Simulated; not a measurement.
Which method gave which barrier?

Saddle point of CH$_{5}$Cl$_{2}$Ga, singlet (CH₃Cl₂Ga ([CH3][Ga]([Cl])[Cl]) + H₂ → CH₄ClGa ([CH3][GaH][Cl]) + HCl; bonds formed: Ga1–H6, Cl2–H5; bonds broken: Ga1–Cl2, H5–H6), PBE0-D4/def2-TZVP structure:

Ga1  (0.051, 0.413, 0.496)
Cl2  (-1.152, -1.493, 1.599)
C3  (0.063, 0.117, -1.426)
Cl4  (-0.589, 2.196, 1.494)
H5  (0.275, -1.048, 1.726)
H6  (1.172, -0.382, 1.481)
H7  (0.767, 0.800, -1.903)
H8  (-0.935, 0.309, -1.822)
H9  (0.348, -0.911, -1.646)
(Å)

Basis: def2-TZVPP, with def2-QZVPP for the basis limit; cores frozen in the correlated methods. Filled d shells of the heavier atoms are correlated. The def2 sets are not built for correlating such inner shells, so the correlated values are less sure here. Extrapolation: Hartree–Fock as exp(−7.88 √X), correlation as X^−2.97. Four methods, as single points on the PBE0-D4 structures, gave these electronic barriers from the start structure: 1.156, 1.279, 1.551, 1.942 eV.

Problem. The methods were, in alphabetical order, BHLYP-D4, HF, PBE-D4, PBE0-D4. Which gave which? (Judge from chemistry; the calculation decides.)

Solution. The calculation gives: PBE-D4 1.156; PBE0-D4 1.279; BHLYP-D4 1.551; HF 1.942 eV. For comparison, CCSD(T) at an estimated basis limit (MP2 extrapolated from triple and quadruple zeta, plus CCSD(T) − MP2 in triple zeta) gives 1.472 eV.

T1 diagnostic: at most 0.012.

Labels in which every atom is bracketed show which atoms are joined, not bond orders.

For scale, one of the runs: CCSD(T)/def2-TZVPP, 233 basis functions, launched by `dft run in.yaml --threads 8 --pin off --events-out ev --progress --plain --max-ram 19148MiB`. Time: 81 s of wall clock on 8 CPU threads of an Arm Neoverse V1; the host was shared. Peak host memory: 3.9 GiB.
